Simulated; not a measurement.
Results of a calculation; reference values are marked as such.
Q: The francium ion Fr27+, [Kr] 4d10 4f14. Level of theory: non-relativistic Kohn-Sham, PBE, spin-polarised, spherical densities, point nucleus (a radial shooting solver on a logarithmic mesh with Libxc functionals). Every spin shell is full or empty, so the densities are truly spherical. Functionals are evaluated on that one density, not self-consistently. Rank these exchange functionals by their error against the exact value of the orbitals, and give that value: LDA, RPBE, PW91, OPTX, G96, EV93, revTPSS, TASK, MVS.

A: Exact: -369.417 hartree. From best to worst, with 100 (|E| - |E exact|)/|E exact| (equal figures are ties): MVS -0.05, PW91 -0.13, G96 +0.33, RPBE -0.34, EV93 -0.51, revTPSS -1.03, TASK -1.80, OPTX +1.86, LDA -4.03.

Cost: the calculation behind this took 0.2 s of wall time on one thread (processor not recorded).
